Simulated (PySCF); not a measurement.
This PySCF input asks for the NMR shieldings of `O=C(Br)C1CCCCC1`, C7H11BrO; the geometry comes from GFN2-xTB.

```python
import basis_set_exchange as bse
import numpy as np
from pyscf import gto, dft
from pyscf.prop import nmr

atoms = """
O     3.274210    0.592459    1.186910
C     2.412095    0.596398    0.380490
Br    2.857218    1.259157   -1.427396
C     0.993834    0.156562    0.512575
C     0.699204   -1.034052   -0.410335
C    -0.736521   -1.507135   -0.204115
C    -1.719194   -0.373437   -0.478201
C    -1.419278    0.815986    0.428271
C     0.013017    1.299466    0.222228
H     0.876122   -0.161802    1.556267
H     1.396003   -1.848164   -0.197349
H     0.834779   -0.730274   -1.450236
H    -0.937024   -2.346810   -0.871284
H    -0.862683   -1.857151    0.822910
H    -1.635992   -0.065208   -1.522134
H    -2.740332   -0.719190   -0.310483
H    -2.109075    1.633465    0.214131
H    -1.560660    0.522985    1.471092
H     0.222167    2.143720    0.883190
H     0.136963    1.633703   -0.809567
"""
names = dict.fromkeys(["O", "C", "Br", "H"], "pcSseg-1")
basis = {el: gto.basis.parse(bse.get_basis(n, elements=[el], fmt="nwchem")) for el, n in names.items()}
mol = gto.M(atom=atoms, basis=basis, charge=0, verbose=0)
mf = dft.RKS(mol, xc="PBE0")
mf.grids.level = 2
mf.grids.alignment = dft.numint.BLKSIZE   # the property module wants whole blocks of grid points
mf.conv_tol = 1e-9
mf.kernel()

calc = nmr.RKS(mf)   # GIAO
C = mf.mo_coeff
Co = C[:, mf.mo_occ > 0]
resp = mf.gen_response(singlet=True, hermi=2)
def vind(x):   # induced exchange potential for any number of trial vectors
    d = np.einsum("pi,xij,qj->xpq", C, 2 * x.reshape(-1, C.shape[1], Co.shape[1]), Co, optimize=True)
    return np.einsum("xpq,pi,qj->xij", resp(d - d.transpose(0, 2, 1)), C, Co, optimize=True).ravel()
mo1, _ = nmr.rhf.solve_mo1(calc, with_cphf=vind)
sigma = calc.kernel(mo1)
for i, s in enumerate(sigma):   # ppm
    w = np.linalg.eigvalsh((s + s.T) / 2)
    print("%2d %-2s iso %8.1f  s11 %8.1f  s22 %8.1f  s33 %8.1f" % (i, mol.atom_pure_symbol(i), w.mean(), *w))
```

Task: What are the results?

Result: 
```
 0 O  iso   -286.2  s11   -669.6  s22   -364.4  s33    175.3
 1 C  iso     -8.2  s11   -109.6  s22     25.3  s33     59.7
 2 Br iso   1717.6  s11    884.4  s22   1483.1  s33   2785.3
 3 C  iso    127.9  s11    105.0  s22    109.8  s33    168.9
 4 C  iso    153.2  s11    142.9  s22    154.7  s33    161.9
 5 C  iso    158.3  s11    153.8  s22    159.8  s33    161.4
 6 C  iso    157.7  s11    153.8  s22    156.5  s33    162.9
 7 C  iso    158.5  s11    153.8  s22    160.0  s33    161.5
 8 C  iso    153.3  s11    142.5  s22    154.4  s33    163.0
 9 H  iso     29.3  s11     26.1  s22     28.9  s33     33.1
10 H  iso     29.8  s11     24.9  s22     28.9  s33     35.7
11 H  iso     29.8  s11     25.0  s22     29.7  s33     34.6
12 H  iso     29.8  s11     24.8  s22     27.6  s33     37.0
13 H  iso     30.5  s11     26.5  s22     28.3  s33     36.6
14 H  iso     30.5  s11     27.6  s22     27.8  s33     35.9
15 H  iso     30.0  s11     25.1  s22     27.4  s33     37.4
16 H  iso     29.8  s11     24.8  s22     27.6  s33     37.0
17 H  iso     30.5  s11     26.5  s22     28.3  s33     36.6
18 H  iso     29.8  s11     24.9  s22     28.9  s33     35.7
19 H  iso     29.7  s11     25.0  s22     29.5  s33     34.7
```

These numbers come from an equivalent density-fitted implementation of the same equations, which agrees with the script to about 0.01 ppm for H and up to a few tenths of a ppm for heavy atoms, so last digits may differ.

Relativistic effects, spin–orbit coupling among them, are left out; they matter for Br and for the light atoms bonded to it.

Size and cost of the density-fitted run: 232 basis functions, of the order of 2.5 core-minutes.
